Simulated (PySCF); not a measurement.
Several molecules and their computed UV-vis stick spectra, shuffled. The calculation used TDDFT wB97X-D/def2-SVPD, vertical, gas phase, core orbitals frozen in the response (PySCF). Geometries: PBE0-D3(BJ)/def2-SVP; one conformer of each isolated species. Triplets are in the Tamm–Dancoff approximation. Atoms past krypton carry core potentials; spin–orbit coupling is left out.

A. `P[SiH3]`
B. `CS[SiH2]N`
C. `[H][Sn]([CH2]C)([CH2]C)[CH2]C`
D. `[H]/N=C(/C)B(Cl)Cl`
E. `O=CO[SiH](O)O`

Lowest singlet levels (six at most, fewer where fewer were computed) with oscillator strengths:

1. 337 nm (f 0.001); 223 nm (f 0.000); 204 nm (f 0.002); 203 nm (f 0.105); 187 nm (f 0.165); 173 nm (f 0.003); T1 2.98 eV
2. 210 nm (f 0.001); 158 nm (f 0.002); 151 nm (f 0.125); 145 nm (f 0.011); 141 nm (f 0.080); 138 nm (f 0.037); T1 5.42 eV
3. 176 nm (f 0.121 summed over 2 states); 171 nm (f 0.001); 168 nm (f 0.016); 165 nm (f 0.017 summed over 2 states); 158 nm (f 0.084 summed over 2 states); 155 nm (f 0.289 summed over 2 states); T1 6.59 eV
4. 224 nm (f 0.001); 194 nm (f 0.036); 189 nm (f 0.014); 179 nm (f 0.014); 173 nm (f 0.000); 167 nm (f 0.046); T1 5.25 eV
5. 185 nm (f 0.014); 181 nm (f 0.041); 175 nm (f 0.255); 161 nm (f 0.008); 161 nm (f 0.022); 149 nm (f 0.042); T1 5.82 eV

Question: Match each spectrum to its molecule.

Answer: 1 = D, 2 = E, 3 = C, 4 = B, 5 = A.
- A: S1 at 6.71 eV, HOMO→LUMO+2 (93%); Löwdin shares by element: HOMO phosphorus 66%, silicon 15%, hydrogen 13% or more; LUMO silicon 43%, phosphorus 25%, hydrogen 15% or more (atoms not listed hold the other 17%); HOMO -9.44 and LUMO 1.70 eV; point group Cs.
- B: S1 at 5.54 eV, HOMO→LUMO (82%); Löwdin shares by element: HOMO sulfur 70%, carbon 10%, silicon 9%; LUMO sulfur 36%, silicon 22%, nitrogen 8%, carbon 8% (atoms not listed hold the other 28%); HOMO -8.57 and LUMO 1.62 eV.
- C: S1 at 7.04 eV, HOMO-1/HOMO→LUMO (≥58%), HOMO-1/HOMO→LUMO+1/LUMO+2 (≥21%); Löwdin shares by element: HOMO (one of a set within 0.03 eV) carbon 49% or more, tin 19% (atoms not listed hold the other 32%); LUMO tin 40%, carbon 14% or more (atoms not listed hold the other 45%); HOMO -9.00 and LUMO 1.97 eV; point group C3.
- D: S1 at 3.68 eV, HOMO→LUMO (96%); Löwdin shares by element: HOMO nitrogen 54%, carbon 15% or more, boron 8%, hydrogen 7% or more (atoms not listed hold the other 16%); LUMO boron 33%, nitrogen 20%, carbon 18% or more, chlorine 13% or more (atoms not listed hold the other 16%); HOMO -9.75 and LUMO -0.91 eV; point group Cs, 1 of its 6 listed states under f = 0.0005.
- E: S1 at 5.91 eV, HOMO→LUMO (91%); S1 has the pattern of n→π* at C=O; HOMO -10.87 and LUMO 1.14 eV.

A slash joins orbitals within 0.01 eV of each other, whose weights are summed (≥ marks a lower bound).

Time and hardware: 5 timed runs behind this (TDDFT wB97X-D/def2-SVPD; inputs of 7 to 23 atoms) took 8 s to 3.5 min of wall time each (median 58 s), on one thread of Arm Neoverse V1 or Intel Xeon at 2.6 GHz (where recorded). Some hosts were shared with other jobs, which can slow a run.
